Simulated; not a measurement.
C3H8AlCl, SMILES `CC(Cl)[CH2][AlH2]`. Total charge 0; spin multiplicity 1.

Z-matrix (Å, degrees):
```
C
C 1 1.512
H 1 1.090 2 111.4
H 1 1.096 2 109.7 3 119.5
H 1 1.092 2 110.5 3 -120.6
Cl 2 1.820 1 108.2 3 54.4
C 2 1.507 1 113.4 3 177.6
H 2 1.091 1 110.0 3 -57.7
Al 7 1.966 2 115.6 1 63.7
H 7 1.098 2 110.2 1 -175.1
H 7 1.097 2 110.0 1 -59.7
H 9 1.590 7 120.5 2 13.1
H 9 1.587 7 119.1 2 -168.3
```

Q: List the harmonic frequencies (cm⁻¹, unscaled) at PBE0-D4/def2-TZVP. (An estimate is asked.)

A: The calculation gave: 84, 88, 150, 261, 273, 338, 388, 485, 499, 632, 682, 706, 789, 910, 994, 1027, 1139, 1152, 1208, 1278, 1361, 1404, 1432, 1476, 1490, 1911, 1925, 3028, 3037, 3066, 3095, 3116, 3149.

Q: Is this a minimum?

A: Yes, all 33 modes are real.

Q: Give the ideal-gas thermochemistry at 298.15 K and 1 bar (rigid rotor, harmonic oscillator; point group C1, symmetry number 1).

A: Zero-point energy 254.6 kJ/mol; H(298) − E = 277.5 kJ/mol; entropy 361.8 J/(mol·K), of which translation 167.1, rotation 116.0, vibration 78.7; G(298) − E = 169.6 kJ/mol. Modes under 100 cm⁻¹ are hindered rotations or soft bends, so the harmonic entropy is rough.

Wall times of runs on this molecule (13 atoms): PBE0-D4/def2-TZVP relaxation, 29 s; PBE0-D4/def2-TZVP vibrational analysis, 2.4 min. They ran on 4 threads of Intel Xeon Platinum 8581C. The hosts were shared with other jobs. The program was a development build.
